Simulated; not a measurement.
Reactions of `C=C(F)C(F)=C(F)F`.

Isolated molecules relaxed with PBE0-D4/def2-TZVP; ΔE leaves out vibrations. CBS: MP2 limit from def2 TZ/QZ plus the TZ coupled-cluster correction, frozen cores. This one scheme is used for every species, atoms too. Functionals use def2-TZVPP. No spin–orbit coupling; open shells (•) take unrestricted orbitals. Spin–orbit coupling would lower the free atoms: a little for C, F. Each species was taken in one conformer, which may not be the lowest.

```csv
reaction,CCSD(T)/CBS(def2) (kJ/mol)
`C=C(F)C(F)=C(F)F` + H₂ → `C=C(F)/C(F)=C/F` + H–F,?
`C=C(F)C(F)=C(F)F` → 4 C• + 4 F• + 2 H•,4336
`C=C(F)C(F)=C(F)F` + `C=N` → `C=NC(=C)F` + `FC=C(F)F`,-3
`C=C(F)C(F)=C(F)F` + H₂ → `C=C(F)C=C(F)F` + H–F,-140
`C=C(F)C(F)=C(F)F` + H₂ → `FC=C(F)F` + `C=CF`,-36
`C=C(F)C(F)=C(F)F` + H–F → `FC(F)=C(F)F` + `C=CF`,82
`C=C(F)C(F)=C(F)F` + HCl → `C=C(F)Cl` + `FC=C(F)F`,?
```

Fill in the missing values. (Best estimate.)

Computed: `C=C(F)C(F)=C(F)F` + H₂ → `C=C(F)/C(F)=C/F` + H–F: -113.5 kJ/mol; `C=C(F)C(F)=C(F)F` + HCl → `C=C(F)Cl` + `FC=C(F)F`: +46.5 kJ/mol.

Largest T1 diagnostic: 0.013, for `C=NC(=C)F`.

Wall times of runs on species here (2 to 10 atoms): PBE0-D4/def2-TZVPP single point (12 runs), 0.05 to 4.5 s each; PBE0-D4/def2-TZVP vibrational analysis (12 runs), 0.15 s to 3.1 min each. They ran on 2 to 8 threads of Arm Neoverse V1 or Intel Xeon Platinum 8259CL (where recorded). Some hosts were shared, and the program was a development build.
